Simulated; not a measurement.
Results of a calculation; reference values are marked as such.
Species: U2+. Configuration: [Rn] 5f4. Level of theory: scalar-relativistic Kohn-Sham, PBEsol, spin-unpolarised, spherical densities, point nucleus (a radial shooting solver on a logarithmic mesh with Libxc functionals).

X-ray form factor f0, the Fourier transform of the density (f0(0) = 90):

| sin(theta)/lambda (1/angstrom) | f0 (electrons) |
|---|---|
| 0.05 | 88.950 |
| 0.1 | 86.067 |
| 0.15 | 81.992 |
| 0.2 | 77.420 |
| 0.25 | 72.874 |
| 0.3 | 68.639 |
| 0.4 | 61.357 |
| 0.5 | 55.358 |
| 0.6 | 50.211 |
| 0.8 | 41.795 |
| 1 | 35.387 |
| 1.25 | 29.204 |
| 1.5 | 24.283 |
| 2 | 17.604 |

The calculation behind this took 0.25 s (wall time) on one thread (processor not recorded).
